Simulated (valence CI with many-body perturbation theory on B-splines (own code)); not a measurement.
Forbidden lines of Mc¹⁰⁰⁺

Level of theory: relativistic CI+MBPT: five valence electrons over a frozen Dirac-Fock core [Ne], radial functions for each j: 11 s, 11 p, 10 d, 8 f, 5 g, 2 h, with the one-electron correlation potential Σ1 (screened to all orders), the two-electron term Σ2, the three-electron term Σ3, Breit, model QED; selected single and double excitations, second order for the rest, scaled by the run's own slope (own B-spline code, finite nucleus).

The last digits are not significant, and no measured levels were compared; by estimate large intervals hold to a few tenths of a per cent, small ones and those within an open d or f shell to about a per cent. Among the levels kept, up to 4000 cm⁻¹ of a level comes from second order outside the variational space, and about a tenth of that is noise between levels of different J, which matters for small intervals. The start configuration was taken from a lighter ion of the sequence.

Lines 51 to 78 of 78 in falling wavelength, among levels below 636.74 Ry, chosen from the decays that carry over 1 % of a level's rate. Wavelengths and rates use the calculated energies. Electric multipoles are in the length gauge, E1 and E2 with the static RPA response of the core. S is in atomic units (e²a₀⁴ for E2 and M2, e²a₀⁶ for E3), for M1 in squared Bohr magnetons. Weak lines are less certain than strong ones. Lines between different terms over intervals too small for the method are left out, as are lines whose strength nearly cancels.

Levels are named by their leading jj configuration (3d3/2^4 stands for four electrons in 3d with j = 3/2), which in mixed levels can hold well under half, so a name can repeat and another be missing. Letters in brackets count levels of one name in rising energy.

```csv
λ vac (nm),Upper,Lower,Type,A (s⁻¹),S (a.u.)
0.3521,(3s^2 3p3/2^2 3d5/2) J=5/2 [a],(3s^2 3p1/2 3p3/2 3d5/2) J=3/2 [a],M1,2.36e+10,2.29e-01
0.3515,(3s^2 3p3/2^2 3d5/2) J=5/2 [a],(3s^2 3p1/2 3p3/2 3d5/2) J=9/2,E2,4.16e+10,1.20e-04
0.3497,(3s^2 3p3/2^2 3d5/2) J=5/2 [a],(3s^2 3p1/2 3p3/2 3d5/2) J=7/2 [a],M1,1.65e+11,1.57e+00
0.3293,(3s 3p1/2^2 3p3/2 3d5/2) J=9/2,(3s^2 3p1/2^2 3d5/2) J=5/2,M2,1.54e+09,5.33e-06
0.2948,(3s 3p1/2^2 3p3/2 3d3/2) J=5/2 [a],(3s^2 3p1/2^2 3p3/2) J=3/2,E2,4.55e+10,5.43e-05
0.2945,(3s 3p1/2^2 3d3/2 3d5/2) J=7/2 [a],(3s^2 3p1/2^2 3d5/2) J=5/2,E2,4.50e+10,7.12e-05
0.2940,(3s 3p1/2^2 3d3/2^2) J=3/2,(3s^2 3p1/2^2 3d3/2) J=3/2,E2,4.04e+10,3.17e-05
0.2934,(3s 3p1/2^2 3p3/2 3d3/2) J=7/2,(3s^2 3p1/2^2 3p3/2) J=3/2,E2,7.45e+10,1.16e-04
0.2927,(3s 3p1/2^2 3d3/2^2) J=5/2,(3s^2 3p1/2^2 3d3/2) J=3/2,E2,1.50e+11,1.72e-04
0.2925,(3s 3p1/2^2 3d3/2 3d5/2) J=9/2,(3s^2 3p1/2^2 3d5/2) J=5/2,E2,8.70e+10,1.67e-04
0.2919,(3s 3p1/2^2 3d3/2 3d5/2) J=5/2 [b],(3s^2 3p1/2^2 3d5/2) J=5/2,E2,8.87e+10,1.01e-04
0.2908,(3s 3p1/2^2 3d3/2 3d5/2) J=3/2 [b],(3s^2 3p1/2^2 3d5/2) J=5/2,E2,8.18e+10,6.08e-05
0.2901,(3s 3p1/2^2 3d3/2 3d5/2) J=1/2,(3s^2 3p1/2^2 3d5/2) J=5/2,E2,8.97e+10,3.29e-05
0.2899,(3s 3p1/2^2 3d3/2^2) J=1/2,(3s^2 3p1/2^2 3d3/2) J=3/2,E2,1.11e+11,4.05e-05
0.2555,(3s 3p1/2^2 3d3/2 3d5/2) J=5/2 [a],(3s^2 3p1/2^2 3d3/2) J=3/2,E2,6.40e+10,3.73e-05
0.2551,(3s 3p1/2^2 3p3/2 3d5/2) J=7/2 [a],(3s^2 3p1/2^2 3p3/2) J=3/2,E2,1.41e+11,1.09e-04
0.2546,(3s 3p1/2^2 3p3/2 3d5/2) J=3/2 [a],(3s^2 3p1/2^2 3p3/2) J=3/2,E2,2.81e+11,1.07e-04
0.2544,(3s 3p1/2^2 3d5/2^2) J=5/2,(3s^2 3p1/2^2 3d5/2) J=5/2,E2,1.45e+11,8.29e-05
0.2538,(3s 3p1/2^2 3d3/2 3d5/2) J=5/2 [b],(3s^2 3p1/2^2 3d3/2) J=3/2,E2,2.34e+11,1.32e-04
0.2536,(3s 3p1/2^2 3d5/2^2) J=7/2,(3s^2 3p1/2^2 3d5/2) J=5/2,E2,4.81e+11,3.61e-04
0.2534,(3s 3p1/2^2 3d3/2 3d5/2) J=7/2 [b],(3s^2 3p1/2^2 3d3/2) J=3/2,E2,2.77e+11,2.06e-04
0.2531,(3s 3p1/2^2 3d5/2^2) J=3/2,(3s^2 3p1/2^2 3d5/2) J=5/2,E2,3.98e+11,1.48e-04
0.2530,(3s 3p1/2^2 3d3/2 3d5/2) J=3/2 [b],(3s^2 3p1/2^2 3d3/2) J=3/2,E2,2.73e+11,1.01e-04
0.2526,(3s 3p1/2^2 3p3/2 3d5/2) J=1/2,(3s^2 3p1/2^2 3p3/2) J=3/2,E2,2.66e+11,4.89e-05
0.2524,(3s 3p1/2^2 3d3/2 3d5/2) J=1/2,(3s^2 3p1/2^2 3d3/2) J=3/2,E2,3.04e+11,5.56e-05
0.2515,(3s 3p1/2^2 3d5/2^2) J=1/2,(3s^2 3p1/2^2 3d5/2) J=5/2,E2,2.75e+11,4.94e-05
0.1967,(3s^2 3p1/2^2 4p1/2) J=1/2,(3s^2 3p1/2^2 3p3/2) J=3/2,E2,2.71e+12,1.42e-04
0.1611,(3s^2 3p1/2^2 4p3/2) J=3/2,(3s^2 3p1/2^2 3p3/2) J=3/2,E2,1.79e+12,6.91e-05
```

The run behind this took 2.8 min on one thread of Arm Neoverse V1. The host was shared, so the time is rough.
